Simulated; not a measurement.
`[SiH3]C[Se][SiH3]`, charge 0, multiplicity 1.

(1) Give a relaxed structure at PBE0-D4/def2-TZVP (the Gaussian-basis code of the program). (Estimate.)

## Answers

(1) The calculation gave: 
Z-matrix (Å, degrees):
```
Si
C 1 1.876
H 1 1.491 2 110.3
H 1 1.484 2 109.2 3 119.8
H 1 1.485 2 109.9 3 -119.9
Se 2 1.973 1 110.7 3 -180.0
H 2 1.091 1 113.1 3 57.4
H 2 1.091 1 111.1 3 -63.5
Si 6 2.270 2 97.9 1 -85.8
H 9 1.483 6 105.5 2 -174.3
H 9 1.485 6 112.7 2 65.8
H 9 1.487 6 109.9 2 -55.2
```
This is one stationary point; other conformers may exist.

Wall-clock time of a run on this molecule (12 atoms): PBE0-D4/def2-TZVP relaxation, 26 s. It ran on 4 threads of AMD EPYC 7B13. The host was shared with other jobs. The program was a development build.
